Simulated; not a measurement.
Consider the cleavage of the Si–B bond: `S[SiH2]BCCl` + `C[SeH]` → `C[Se][SiH2]S` + `BCCl`.

Calculated with an electronic-structure code (gas phase, PBE0-D4/def2-TZVP geometries, no zero-point term in ΔE). CBS: MP2 limit from def2 TZ/QZ plus the TZ coupled-cluster correction, frozen cores. Functionals use def2-TZVPP. B3LYP here is the variant with VWN-RPA as its local correlation; programs differ in this. For Se outer-core shells are correlated without core-valence functions, which leaves a few kJ/mol of doubt a bond. Scalar relativity is left out up to krypton. Each species was taken in one conformer, which may not be the lowest. Close contacts that the SMILES don't draw, and that count in the energies: Cl···B 2.14 Å in `S[SiH2]BCCl`.

`S[SiH2]BCCl`:

Cartesian coordinates in Å:
```
S 0.419 0.743 2.287
Si -0.773 1.143 0.537
B -0.440 -0.195 -0.924
C 0.329 -1.512 -0.609
Cl 1.669 -0.407 -1.191
H 1.595 0.863 1.647
H -0.578 2.551 0.095
H -2.169 1.016 1.044
H -0.904 -0.061 -2.018
H 0.290 -2.361 -1.285
H 0.563 -1.780 0.418
```

`C[SeH]`:

Z-matrix (Å, degrees):
```
C
Se 1 1.949
H 1 1.088 2 110.6
H 1 1.087 2 110.6 3 -123.3
H 1 1.089 2 106.0 3 118.4
H 2 1.468 1 95.4 3 61.7
```

`C[Se][SiH2]S`:

Z-matrix (Å, degrees):
```
C
Se 1 1.957
H 1 1.088 2 109.7
H 1 1.088 2 106.5 3 -118.9
H 1 1.088 2 110.1 3 122.1
Si 2 2.261 1 97.0 3 -52.5
S 6 2.138 2 113.4 1 56.8
H 6 1.484 2 112.4 1 -59.3
H 6 1.483 2 105.0 1 -179.9
H 7 1.344 6 94.4 2 57.6
```

`BCCl`:

Z-matrix (Å, degrees):
```
C
Cl 1 1.783
B 1 1.549 2 116.9
H 1 1.096 2 107.6 3 -123.7
H 1 1.096 2 107.6 3 123.6
H 3 1.192 1 122.9 2 0.1
H 3 1.198 1 116.7 2 -180.0
```

```tsv
level	ΔE (kJ/mol)	difference from CCSD(T)/CBS
PBE-D4	-53.8	14.7
r2SCAN-D4	-63.3	5.2
PBE0-D4	-60.7	7.8
B3LYP-D4	-70.1	-1.6
ωB97X-V	-68.1	0.4
ωB97M-V	-67.3	1.2
B2PLYP	-71.6	-3.1
PBE	-55.5	13.0
r2SCAN	-63.9	4.6
PBE0	-62.2	6.3
B3LYP	-72.7	-4.2
HF/def2-TZVPP	-98.1	-29.6
MP2/def2-TZVPP	-68.6	-0.1
SCS-MP2/def2-TZVPP	-72.1	-3.6
CCSD/def2-TZVPP	-68.2	0.3
CCSD(T)/def2-TZVPP	-62.7	5.8
HF/def2-QZVPP	-98.6	-30.1
MP2/def2-QZVPP	-72.1	-3.6
SCS-MP2/def2-QZVPP	-75.6	-7.1
HF/CBS(def2)	-98.6	-30.1
MP2/CBS(def2)	-74.5	-6.0
CCSD/CBS(def2)	-74.0	-5.5
CCSD(T)/CBS	-68.5	0
```

Largest T1 diagnostic among the species: 0.012.

From PBE to PBE0 (25 % exact exchange), in def2-TZVPP and without D4, ΔE moves by −6.7 kJ/mol. In def2-TZVPP, CCSD(T) changes the Hartree–Fock value by +35.4 kJ/mol (the triples alone add +5.5 kJ/mol) and MP2 changes it by +29.5 kJ/mol.

CCSD(T)/CBS has its own doubt, a few kJ/mol and more with outer-core shells, so smaller differences from it don't rank the levels.

Wall times of runs on species here (6 to 11 atoms): PBE-D4/def2-TZVPP single point (4 runs), 1.6 to 3.4 s each on 2 to 4 threads; B3LYP-D4/def2-TZVPP single point (4 runs), 2 to 7.5 s each on 2 to 4 threads; B97M-V/def2-TZVPP single point (2 runs), 6.5 s each on 2 threads; wB97M-V/def2-TZVPP single point (4 runs), 7 to 16 s each on 2 to 4 threads; PBE0-D4/def2-TZVP relaxation (4 runs), 9.5 to 47 s each on 2 to 4 threads; CCSD(T)/def2-TZVPP single point (4 runs), 17 s to 3.3 min each on 2 to 4 threads. The processor was Arm Neoverse V1 (where recorded). Some hosts were shared, so the times are rough. The program was a development build.
